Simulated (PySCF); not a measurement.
PySCF input (M06-2X/def2-TZVPD):

```python
from pyscf import gto, scf, dft

mol = gto.M(
    atom='''
    N     0.67821943    0.21322225    0.19325834
    C    -0.46105180   -0.14494793   -0.13137652
    H    -0.64365366   -1.11460559   -0.61374944
    H    -1.33757157    0.49173741    0.04920014
    ''',
    basis='def2-tzvpd',
    charge=-1,
    spin=0,
    verbose=4,
)

mf = dft.RKS(mol, xc='m062x').density_fit(auxbasis='def2-universal-jkfit')
mf.grids.level = 4
mf.conv_tol = 1e-9
mf.max_cycle = 100
mf.max_memory = 1500
mf.kernel()
if not mf.converged:
    mf = mf.newton()
    mf.kernel(mf.make_rdm1())
mf.analyze()
```

Output:

```
PySCF version 2.14.0

[INPUT] verbose = 4
[INPUT] num. atoms = 4
[INPUT] num. electrons = 16
[INPUT] charge = -1
[INPUT] spin (= nelec alpha-beta = 2S) = 0
[INPUT] symmetry False subgroup None
[INPUT] Mole.unit = angstrom
[INPUT] Symbol           X                Y                Z      unit          X                Y                Z       unit  Magmom
[INPUT]  1 N      0.678219430000   0.213222250000   0.193258340000 AA    1.281648975059   0.402931656164   0.365205333888 Bohr   0.0
[INPUT]  2 C     -0.461051800000  -0.144947930000  -0.131376520000 AA   -0.871261631238  -0.273911890023  -0.248265641998 Bohr   0.0
[INPUT]  3 H     -0.643653660000  -1.114605590000  -0.613749440000 AA   -1.216329136474  -2.106299302009  -1.159818350705 Bohr   0.0
[INPUT]  4 H     -1.337571570000   0.491737410000   0.049200140000 AA   -2.527643939305   0.929249030103   0.092974789890 Bohr   0.0

nuclear repulsion = 27.6548719989266
number of shells = 36
number of NR pGTOs = 126
number of NR cGTOs = 92
basis = def2-tzvpd
ecp = {}

******** <class 'pyscf.df.df_jk.DFRKS'> ********
method = DFRKS
initial guess = minao
damping factor = 0
level_shift factor = 0
DIIS = <class 'pyscf.scf.diis.CDIIS'>
diis_start_cycle = 1
diis_space = 8
diis_damp = 0
SCF conv_tol = 1e-09
SCF conv_tol_grad = None
SCF max_cycles = 100
direct_scf = False
XC library pyscf.dft.libxc version 7.1.2
    S. Lehtola, C. Steigemann, M. J. T. Oliveira, and M. A. L. Marques,  SoftwareX 7, 1–5 (2018)
XC functionals = m062x
    Y. Zhao and D. G. Truhlar,  Theor. Chem. Acc. 120, 215 (2008)
    Y. Zhao and D. G. Truhlar,  Theor. Chem. Acc. 120, 215 (2008)
radial grids:
    Treutler-Ahlrichs [JCP 102, 346 (1995); DOI:10.1063/1.469408] (M4) radial grids

becke partition: Becke, JCP 88, 2547 (1988); DOI:10.1063/1.454033
pruning grids: <function nwchem_prune>
grids dens level: 4
symmetrized grids: False
atomic radii adjust function: <function treutler_atomic_radii_adjust>
small_rho_cutoff = 0
Set gradient conv threshold to 3.16228e-05
Initial guess from minao.
tot grids = 87904
******** <class 'pyscf.df.df.DF'> ********
auxbasis = def2-universal-jkfit
init E= -94.0170148815131
  HOMO = -0.206412846451379  LUMO = -0.0406686515620649  gap/eV = 4.51013
cycle= 1 E= -93.8720471349575  delta_E= 0.145  |g|= 0.612  |ddm|= 1.51

WARN: HOMO 0.180374605838826 == LUMO 0.180621962408116

cycle= 2 E= -93.6475809207135  delta_E= 0.224  |g|= 1.13  |ddm|= 75.4
  HOMO = 0.0386717715651841  LUMO = 0.186772846659629  gap/eV = 4.03004
cycle= 3 E= -93.9814735575866  delta_E= -0.334  |g|= 0.045  |ddm|= 68.6
  HOMO = 0.025717953756434  LUMO = 0.190358625537932  gap/eV = 4.48010
cycle= 4 E= -93.9819123490405  delta_E= -0.000439  |g|= 0.0394  |ddm|= 2.36
  HOMO = 0.0279698406604609  LUMO = 0.191616319878648  gap/eV = 4.45305
cycle= 5 E= -93.9822716361861  delta_E= -0.000359  |g|= 0.00531  |ddm|= 0.329
  HOMO = 0.0272691337160111  LUMO = 0.191459272532924  gap/eV = 4.46784
cycle= 6 E= -93.9822879518425  delta_E= -1.63e-05  |g|= 0.00173  |ddm|= 0.324
  HOMO = 0.0272298419219155  LUMO = 0.191461251554635  gap/eV = 4.46896
cycle= 7 E= -93.9822896038958  delta_E= -1.65e-06  |g|= 0.000333  |ddm|= 0.097
  HOMO = 0.0272256664798007  LUMO = 0.191479025442035  gap/eV = 4.46956
cycle= 8 E= -93.9822896968863  delta_E= -9.3e-08  |g|= 5.03e-05  |ddm|= 0.0264
  HOMO = 0.0272241135556115  LUMO = 0.191479150709426  gap/eV = 4.46961
cycle= 9 E= -93.9822897003255  delta_E= -3.44e-09  |g|= 1.21e-05  |ddm|= 0.0063
  HOMO = 0.0272269412178971  LUMO = 0.191478679274191  gap/eV = 4.46952
cycle= 10 E= -93.982289700473  delta_E= -1.48e-10  |g|= 1.15e-06  |ddm|= 0.00162
  HOMO = 0.0272267363981555  LUMO = 0.191478671112208  gap/eV = 4.46952
Extra cycle  E= -93.9822897004751  delta_E= -2.05e-12  |g|= 7.83e-07  |ddm|= 0.000135
converged SCF energy = -93.9822897004751
**** SCF Summaries ****
Total Energy =                         -93.982289700475093
Nuclear Repulsion Energy =              27.654871998926584
One-electron Energy =                 -185.402980002649286
Two-electron Energy =                   63.765818303247620
Two-electron Coulomb Energy =           76.961467979724759
DFT Exchange-Correlation Energy =      -13.195649676477140
HOMO-LUMO gap [eV] =                     4.469522800035909
**** MO energy ****
MO #1   energy= -14.4289716317205  occ= 2
MO #2   energy= -10.3016542293743  occ= 2
MO #3   energy= -0.691609056852215 occ= 2
MO #4   energy= -0.395972997514555 occ= 2
MO #5   energy= -0.268270889224894 occ= 2
MO #6   energy= -0.137952752695226 occ= 2
MO #7   energy= -0.114232381350033 occ= 2
MO #8   energy= 0.0272267363981555 occ= 2
MO #9   energy= 0.191478671112208  occ= 0
MO #10  energy= 0.269417644067691  occ= 0
MO #11  energy= 0.269848546104022  occ= 0
MO #12  energy= 0.283280973637875  occ= 0
MO #13  energy= 0.310576514050338  occ= 0
MO #14  energy= 0.358330966802912  occ= 0
MO #15  energy= 0.381121406510098  occ= 0
MO #16  energy= 0.390015095736383  occ= 0
MO #17  energy= 0.398104175872537  occ= 0
MO #18  energy= 0.434268809838058  occ= 0
MO #19  energy= 0.448946458657374  occ= 0
MO #20  energy= 0.473940827644269  occ= 0
MO #21  energy= 0.4950218966495    occ= 0
MO #22  energy= 0.512734935078912  occ= 0
MO #23  energy= 0.517304930975137  occ= 0
MO #24  energy= 0.562293466548136  occ= 0
MO #25  energy= 0.575643656666642  occ= 0
MO #26  energy= 0.598581105046967  occ= 0
MO #27  energy= 0.621599013430019  occ= 0
MO #28  energy= 0.656327511203785  occ= 0
MO #29  energy= 0.661848098305303  occ= 0
MO #30  energy= 0.674182970404549  occ= 0
MO #31  energy= 0.698649283302549  occ= 0
MO #32  energy= 0.730279542806186  occ= 0
MO #33  energy= 0.768737922731837  occ= 0
MO #34  energy= 0.886109593230582  occ= 0
MO #35  energy= 0.921661955369743  occ= 0
MO #36  energy= 0.939555368261061  occ= 0
MO #37  energy= 0.963275218562116  occ= 0
MO #38  energy= 0.995145103078878  occ= 0
MO #39  energy= 1.02273209762478   occ= 0
MO #40  energy= 1.06616701788495   occ= 0
MO #41  energy= 1.09980036607963   occ= 0
MO #42  energy= 1.22723712413969   occ= 0
MO #43  energy= 1.26508039290908   occ= 0
MO #44  energy= 1.33636282586685   occ= 0
MO #45  energy= 1.45965790950846   occ= 0
MO #46  energy= 1.67394226316888   occ= 0
MO #47  energy= 1.70269291236628   occ= 0
MO #48  energy= 1.79664877428037   occ= 0
MO #49  energy= 1.80239643521583   occ= 0
MO #50  energy= 1.86768246034376   occ= 0
MO #51  energy= 1.88287645516085   occ= 0
MO #52  energy= 2.0295620154464    occ= 0
MO #53  energy= 2.04357385397557   occ= 0
MO #54  energy= 2.15252563400618   occ= 0
MO #55  energy= 2.25832680380491   occ= 0
MO #56  energy= 2.25955996874451   occ= 0
MO #57  energy= 2.35043741245757   occ= 0
MO #58  energy= 2.4523749059861    occ= 0
MO #59  energy= 2.68283168004131   occ= 0
MO #60  energy= 2.68543739466666   occ= 0
MO #61  energy= 2.71554561872989   occ= 0
MO #62  energy= 2.72791936805942   occ= 0
MO #63  energy= 2.78070569297178   occ= 0
MO #64  energy= 2.93312318432312   occ= 0
MO #65  energy= 3.09349870148757   occ= 0
MO #66  energy= 3.24938139692979   occ= 0
MO #67  energy= 3.31975111604708   occ= 0
MO #68  energy= 3.32205323942378   occ= 0
MO #69  energy= 3.33505013551794   occ= 0
MO #70  energy= 3.42430264444483   occ= 0
MO #71  energy= 3.49627609084408   occ= 0
MO #72  energy= 3.56724516441973   occ= 0
MO #73  energy= 3.58753093168646   occ= 0
MO #74  energy= 3.74145494791762   occ= 0
MO #75  energy= 3.91667864745575   occ= 0
MO #76  energy= 4.08511474676557   occ= 0
MO #77  energy= 4.18560729714455   occ= 0
MO #78  energy= 4.30854948837391   occ= 0
MO #79  energy= 4.4737793522124    occ= 0
MO #80  energy= 4.47555480585098   occ= 0
MO #81  energy= 4.73597807298552   occ= 0
MO #82  energy= 5.0456681007391    occ= 0
MO #83  energy= 5.05859782908836   occ= 0
MO #84  energy= 5.13660258472278   occ= 0
MO #85  energy= 5.13725119760845   occ= 0
MO #86  energy= 5.34793991555568   occ= 0
MO #87  energy= 5.57339033772553   occ= 0
MO #88  energy= 5.63151431532121   occ= 0
MO #89  energy= 5.63751617291991   occ= 0
MO #90  energy= 5.87818629002077   occ= 0
MO #91  energy= 22.9505303227856   occ= 0
MO #92  energy= 32.5320277057359   occ= 0
 ** Mulliken pop on meta-lowdin orthogonal AOs  **
 ** Mulliken pop  **
pop of  0 N 1s            1.99997
pop of  0 N 2s            1.60094
pop of  0 N 3s            0.02698
pop of  0 N 4s            0.00238
pop of  0 N 5s            0.00086
pop of  0 N 6s            0.00020
pop of  0 N 2px           1.44198
pop of  0 N 2py           1.54241
pop of  0 N 2pz           1.02601
pop of  0 N 3px           0.00783
pop of  0 N 3py           0.02052
pop of  0 N 3pz           0.00546
pop of  0 N 4px           0.00177
pop of  0 N 4py           0.00164
pop of  0 N 4pz           0.00096
pop of  0 N 3dxy          0.00227
pop of  0 N 3dyz          0.00027
pop of  0 N 3dz^2         0.00161
pop of  0 N 3dxz          0.00273
pop of  0 N 3dx2-y2       0.00352
pop of  0 N 4dxy          0.00076
pop of  0 N 4dyz          0.00019
pop of  0 N 4dz^2         0.00013
pop of  0 N 4dxz          0.00015
pop of  0 N 4dx2-y2       0.00067
pop of  0 N 5dxy          0.00180
pop of  0 N 5dyz          0.00043
pop of  0 N 5dz^2         0.00013
pop of  0 N 5dxz          0.00021
pop of  0 N 5dx2-y2       0.00136
pop of  0 N 4f-3          0.00033
pop of  0 N 4f-2          0.00008
pop of  0 N 4f-1          0.00002
pop of  0 N 4f+0          0.00009
pop of  0 N 4f+1          0.00010
pop of  0 N 4f+2          0.00015
pop of  0 N 4f+3          0.00024
pop of  1 C 1s            1.99995
pop of  1 C 2s            0.99420
pop of  1 C 3s            0.00849
pop of  1 C 4s            0.00238
pop of  1 C 5s            0.00124
pop of  1 C 6s            0.00051
pop of  1 C 2px           1.01066
pop of  1 C 2py           1.06022
pop of  1 C 2pz           1.08390
pop of  1 C 3px           0.00971
pop of  1 C 3py           0.00561
pop of  1 C 3pz           0.00576
pop of  1 C 4px           0.00118
pop of  1 C 4py           0.00062
pop of  1 C 4pz           0.00107
pop of  1 C 3dxy          0.00603
pop of  1 C 3dyz          0.00175
pop of  1 C 3dz^2         0.00126
pop of  1 C 3dxz          0.00192
pop of  1 C 3dx2-y2       0.00479
pop of  1 C 4dxy          0.00398
pop of  1 C 4dyz          0.00090
pop of  1 C 4dz^2         0.00027
pop of  1 C 4dxz          0.00055
pop of  1 C 4dx2-y2       0.00316
pop of  1 C 5dxy          0.01368
pop of  1 C 5dyz          0.00314
pop of  1 C 5dz^2         0.00115
pop of  1 C 5dxz          0.00197
pop of  1 C 5dx2-y2       0.01074
pop of  1 C 4f-3          0.00085
pop of  1 C 4f-2          0.00024
pop of  1 C 4f-1          0.00020
pop of  1 C 4f+0          0.00045
pop of  1 C 4f+1          0.00033
pop of  1 C 4f+2          0.00052
pop of  1 C 4f+3          0.00052
pop of  2 H 1s            1.00748
pop of  2 H 2s            0.00411
pop of  2 H 3s            0.00259
pop of  2 H 2px           0.00261
pop of  2 H 2py           0.00078
pop of  2 H 2pz           0.00130
pop of  2 H 3px           0.00360
pop of  2 H 3py           0.00440
pop of  2 H 3pz           0.00261
pop of  3 H 1s            1.00748
pop of  3 H 2s            0.00411
pop of  3 H 3s            0.00259
pop of  3 H 2px           0.00268
pop of  3 H 2py           0.00073
pop of  3 H 2pz           0.00128
pop of  3 H 3px           0.00806
pop of  3 H 3py           0.00115
pop of  3 H 3pz           0.00140
 ** Mulliken atomic charges  **
charge of    0N =     -0.69714
charge of    1C =     -0.24388
charge of    2H =     -0.02949
charge of    3H =     -0.02949

WARN: System has nonzero charge -1; the dipole moment is origin-dependent.
Location of origin: [0. 0. 0.]

Dipole moment(X, Y, Z, Debye): -2.23452, -0.70248, -0.63672
```
